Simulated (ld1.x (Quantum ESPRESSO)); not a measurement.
## Logarithmic derivatives: arsenic (As), TM

As (Z = 33), norm-conserving Troullier–Martins (Kleinman–Bylander form), made with ld1.x (Quantum ESPRESSO) 7.5 (PBE, scalar-relativistic). Core [Ne] 3s2, reference 3p6 3d10 4s2 4p3. Waves: 3p (bound): rc 0.80 bohr; 3d (bound): rc 0.70 bohr; 4s (bound): rc 1.15 bohr. Local part: the s channel. Core correction: none.

Occupied shells without a wave of their own: 4p. They enter only through the test configuration that unscreens the potential.

The phase is arctan(r·u′/u) with u = r·R(r), unwrapped; energies in Ry, scanned from -12 to 5 Ry. A pole is an energy at which the radial function vanishes at the test radius. The pseudo phase is shifted by a multiple of π to meet the all-electron one at the reference energy, and phase errors are pseudo minus all-electron; the curves can meet again beyond the range given. Levels narrower than the energy grid can be missing from the lists of poles.

```
channel  radius (bohr)  reference energy (Ry)  poles, all-electron  poles, pseudo  unbroken range about the reference energy with phases within 0.05 rad  phase error 1 Ry above the reference energy (rad)
      s           1.25                  -1.07                 none           2.80                                                            -8.9 to 0.2                                             -0.022
      p           1.25                  -9.83                -9.16          -9.12                                                          -10.2 to -5.0                                             +0.013
      d           1.25                  -2.99                -1.96          -1.81                                                           -3.4 to -0.6                                             +0.023
```

The potential misses its own reference levels by up to 1.8 eV, so it is not fit for use.

Phases in the s channel:

```tsv
E (Ry)	all-electron	pseudo
-12.00	1.413	1.313
-11.76	1.403	1.311
-11.52	1.393	1.308
-11.28	1.385	1.305
-11.04	1.377	1.302
-10.80	1.369	1.299
-10.56	1.363	1.295
-10.32	1.356	1.292
-10.08	1.349	1.289
-9.84	1.343	1.285
-9.60	1.337	1.281
-9.36	1.331	1.278
-9.12	1.325	1.274
-8.88	1.319	1.270
-8.64	1.313	1.265
-8.40	1.307	1.261
-8.16	1.301	1.256
-7.92	1.295	1.252
-7.68	1.289	1.246
-7.44	1.282	1.241
-7.20	1.275	1.236
-6.96	1.268	1.230
-6.72	1.261	1.224
-6.48	1.254	1.218
-6.24	1.246	1.212
-6.00	1.238	1.205
-5.76	1.230	1.198
-5.52	1.221	1.190
-5.28	1.212	1.182
-5.04	1.202	1.174
-4.80	1.192	1.165
-4.56	1.181	1.156
-4.32	1.169	1.146
-4.08	1.157	1.135
-3.84	1.144	1.124
-3.60	1.130	1.111
-3.36	1.115	1.098
-3.12	1.099	1.084
-2.88	1.082	1.069
-2.64	1.063	1.052
-2.40	1.043	1.034
-2.16	1.021	1.014
-1.92	0.997	0.992
-1.68	0.970	0.967
-1.44	0.941	0.940
-1.20	0.909	0.909
-0.96	0.874	0.873
-0.72	0.834	0.833
-0.48	0.790	0.785
-0.24	0.741	0.728
0.00	0.686	0.659
0.24	0.624	0.575
0.48	0.555	0.470
0.72	0.478	0.335
0.96	0.393	0.162
1.20	0.298	-0.059
1.44	0.196	-0.324
1.68	0.087	-0.614
1.92	-0.026	-0.891
2.16	-0.142	-1.130
2.40	-0.257	-1.324
2.64	-0.368	-1.480
2.88	-0.472	-1.610
3.12	-0.570	-1.720
3.36	-0.658	-1.819
3.60	-0.739	-1.910
3.84	-0.811	-1.997
4.08	-0.875	-2.083
4.32	-0.933	-2.171
4.56	-0.984	-2.263
4.80	-1.030	-2.359
```

Cost: the calculation behind this took 1.7 s of wall time on one thread (processor not recorded).
